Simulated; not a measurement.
Results of a calculation; reference values are marked as such.
Er60+, 8 electrons, occupied as [He] 2s2 2p4.

Code: a radial shooting solver on a logarithmic mesh with Libxc functionals. Model: Dirac Kohn-Sham, RPBE, spin-unpolarised, spherical densities, point nucleus; open shells fill j = l - 1/2 first.

Energy parts (hartree):
total: -8228.2441
kinetic: 9411.3813
electron-nucleus: -18043.7108
Hartree: 506.7718
exchange-correlation: -102.6864

Orbitals (lengths in bohr, moments of r in powers of bohr; <r^-3> diverges for s and p1/2; r(max) is where P^2 peaks; r(90%) holds 90 % of the orbital's charge):
| orbital | occ. | eigenvalue (hartree) | <r^-3> | r(max) | r(90%) | <r^4> |
|---|---|---|---|---|---|---|
| 1s1/2 | 2 | -2313.703 | - | 0.01284 | 0.0369 | 8.551e-07 |
| 2s1/2 | 2 | -540.4660 | - | 0.07226 | 0.130 | 0.0001171 |
| 2p1/2 | 2 | -528.5014 | - | 0.05404 | 0.114 | 0.00006982 |
| 2p3/2 | 2 | -492.4631 | 13040 | 0.06000 | 0.123 | 0.00009362 |

The highest occupied level is 2p3/2 at -13400.6 eV. Summed over all electrons, <r^2> = 0.04350 bohr^2, which gives a Langevin (diamagnetic) susceptibility term of -0.0345 x 10^-6 cm^3/mol.

Timing: the calculation behind this took 0.03 s on one thread (processor not recorded).
